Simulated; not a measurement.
Fr62+, 25 electrons, occupied as [Ar] 3d7. Calculated with a radial shooting solver on a logarithmic mesh with Libxc functionals: Dirac Kohn-Sham, LB94 model potential, spin-unpolarised, spherical densities, finite nucleus; open shells fill j = l - 1/2 first; Fermi nuclear charge, rms radius 5.6951 fm.

Normalised radial functions P(r) = r R(r) (large component), r in bohr:

```
   r/bohr * 2p1/2, o 3d3/2, + 3d5/2 (the largest magnitude, 4.16, reaches the edge; | marks zero, & curves that meet)
 0.001237 & *
 0.001535 &  *
 0.001905 &   *
 0.002365 &    *
 0.002935 &     *
 0.003642 &      *
 0.004521 &        *
  0.00561 &           *
 0.006963 &              *
 0.008642 &                  *
  0.01073 |&                      *
  0.01331 |&                            *
  0.01652 | &                                 *
   0.0205 |  &                                       *
  0.02545 |   +o                                           *
  0.03158 |      +o                                            *
   0.0392 |          +o                                          *
  0.04865 |               +o                                   *
  0.06086 |                     +o                     *
  0.07554 |                           + o    *
  0.09375 |                      *          +o
   0.1164 |            *                      +o
   0.1444 |     *                           &
   0.1792 | *                        o+
   0.2224 *                 o+
   0.2761 *         &
   0.3426 *   &
   0.4252 *&
   0.5278 &
```

2p1/2: eigenvalue -22065 eV, 0 radial nodes, <r> = 0.0498 bohr, 90 % of the charge inside 0.0837 bohr. 3d3/2: eigenvalue -6978.7 eV, 0 radial nodes, <r> = 0.138 bohr, 90 % of the charge inside 0.213 bohr. 3d5/2: eigenvalue -6822.6 eV, 0 radial nodes, <r> = 0.143 bohr, 90 % of the charge inside 0.218 bohr.

Cost: the run behind this took 0.12 s of wall time on one thread (processor not recorded).
